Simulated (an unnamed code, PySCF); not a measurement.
Stretching the Sb1–H2 bond in ClH2Sb (SMILES [Cl][SbH2]) (multiplicity 1 held, fragments rigid). Energies count from the point at 1.719 Å.
Geometry at that point (charge 0, multiplicity 1):
| atom | x (Å) | y (Å) | z (Å) |
|---|---|---|---|
| Sb | -0.3356 | -0.3430 | 0.3187 |
| H | -0.0005 | -1.7012 | -0.6794 |
| H | -1.7192 | 0.0248 | -0.6320 |
| Cl | 1.1081 | 1.1276 | -0.8788 |

Restricted levels (R-, RO-) in cc, def2 and unpolarised 6-31G sets keep to the state of the molecule at rest. U- levels take the lowest unrestricted solution at each point, which mixes spins at long bonds. Active spaces are followed from a long bond inwards. Curves can end on different states.

Cores are frozen in the correlated methods. Filled d and f shells under p-block atoms count as core. Rows in LANL2DZ carry no dispersion term and start afresh at each structure. LANL2DZ brings its own core potentials from Na on.

Codes used: unnamed code; PySCF for LANL2DZ rows. Values without a source in brackets are computed. In def2 rows elements past Kr take small-core potentials, without spin–orbit coupling.

```tsv
level	energy at R = 5.499 Å (eV)
U-PBE/def2-TZVPP	2.829
R-B3LYP/LANL2DZ	4.701
U-B3LYP/def2-TZVPP	2.900
R-wB97X-V/def2-TZVPP	6.041
R-MP2/def2-TZVPP	(withheld)
U-MP2/def2-TZVPP	2.776
U-SCS-MP2/def2-TZVPP	2.887
R-CCSD/def2-TZVPP	3.371
FIC-NEVPT4(SD) on CASSCF(2,2)/def2-TZVPP	2.873
```

At so long a bond R-CCSD, built on a closed-shell reference, ends too high (3.371 eV against 2.873 eV from NEVPT4 on CASSCF): this is a failure of the method, not the bond's true energy.

Problem. Some entries are withheld; supply them.

Solution. 
- R-MP2/def2-TZVPP, energy at R = 5.499 Å (eV): 3.721

Doubts at one or more of the structures used: a spin-contaminated determinant (U-PBE/def2-TZVPP, U-B3LYP/def2-TZVPP, U-MP2/def2-TZVPP, U-SCS-MP2/def2-TZVPP); a restricted determinant that unrestricted orbitals would lower (R-wB97X-V/def2-TZVPP, R-MP2/def2-TZVPP, R-CCSD/def2-TZVPP); other coupled-cluster roots lie near (R-CCSD/def2-TZVPP); T1 above 0.05 (R-CCSD/def2-TZVPP).
